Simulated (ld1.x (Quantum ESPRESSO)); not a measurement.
Building the TM potential for Sm (Z = 62) (Wu–Cohen, scalar-relativistic).

| Quantity | Value |
| --- | --- |
| Element | samarium (Sm) |
| Generator | ld1.x (Quantum ESPRESSO) 7.5 |
| Type | norm-conserving Troullier–Martins (Kleinman–Bylander form) |
| Functional | Wu–Cohen |
| Relativity | scalar-relativistic |
| Frozen core | [Kr] 4d10 4f6 |
| Valence charge | 10 |
| Reference configuration | 5s2 5p6 5d0 6s0 6p0 (charge +2) |
| Partial waves | 5p (bound): rc 2.45 bohr; 5d (bound, empty): rc 2.60 bohr; 5s (bound): rc 2.25 bohr |
| Local potential | the s channel |
| Core correction | a·sin(br)/r model core, default radius (core density twice the valence density) |

Q: Estimate the cutoffs (Ry, on a coarse ladder) from which the occupation-weighted sum of valence levels, in a spherical-Bessel basis at the reference potential, stays within 10 and 1 mRy of its value at 400 Ry.

A: 18 Ry and 35 Ry.

Q: What does a ghost test show?

A: No extra level below or beside the all-electron valence levels (p, d, s, f tested).

Q: Which valence shell sets the plane-wave cutoff?

A: 5s: its level needs 35 Ry to come within 1 mRy, against 15 Ry for 5p.

Q: Tests: 5s2 5p6 5d0 6s2 6p0; 5s2 5p6 5d0 6s1 6p0; 5s2 5p6 5d0 6s1.5 6p0; 5s2 5p6 5d1 6s0 6p0; 5s2 5p6 5d1 6s1 6p0; 5s2 5p6 5d0 6s0 6p2; 5s2 5p6 5d0 6s0 6p1. Which has the largest error in its energy relative to the reference configuration, and how large is it?

A: 5s2 5p6 5d0 6s2 6p0, with +1519 meV (all-electron minus pseudo) on -16.87 eV.

Timing: the calculation behind this took 1.8 s of wall time on one thread (processor not recorded).
